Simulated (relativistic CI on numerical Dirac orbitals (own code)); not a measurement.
Radial Dirac CI calculation of Ir4+: levels, rates and radial parameters.

Command:

```sh
python run_levels.py task.json out
```

Input:

```
atom Ir  Z=77  charge=4  electrons=73
nucleus A=193  rms_radius_fm=5.4032
hamiltonian dirac-coulomb  breit=on  qed=on  c_scale=1
orbitals kli  potential=per-configuration
slater_scale 0.85
correlation p86
mixing on
configurations
  [Xe] 4f14 5d5
  [Xe] 4f14 5d4 6s
  [Xe] 4f14 5d4 6p
  [Xe] 4f14 5d4 5f
  [Xe] 4f14 5d3 6s2
  [Xe] 4f14 5d4 5g
  [Xe] 4f14 5d3 6s 6p
  [Xe] 4f14 5d4 7s
  [Xe] 4f14 5d4 6d
  [Xe] 4f14 5d3 5f2
  [Kr] 4d10 4f14 5s2 5p5 5d6
  [Xe] 4f14 5d4 7p
  [Xe] 4f14 5d4 7d
  [Xe] 4f14 5d4 8s
  [Xe] 4f14 5d4 6f
  [Xe] 4f14 5d3 6p2
  [Xe] 4f14 5d3 5g2
  [Xe] 4f14 5d4 8p
  [Xe] 4f14 5d3 6s 6d
  [Xe] 4f14 5d4 8d
end
```

Hardware: one thread of Neoverse-V2, on a shared host. Rates were computed among at most 60 levels.

**Question.** How large is the problem, and how long does it take?

**Answer.** 6452 determinants at the lowest M give 6452 levels; 197 SCF iterations in all; about 6.7 s of CPU and 0.3 GiB at the peak.
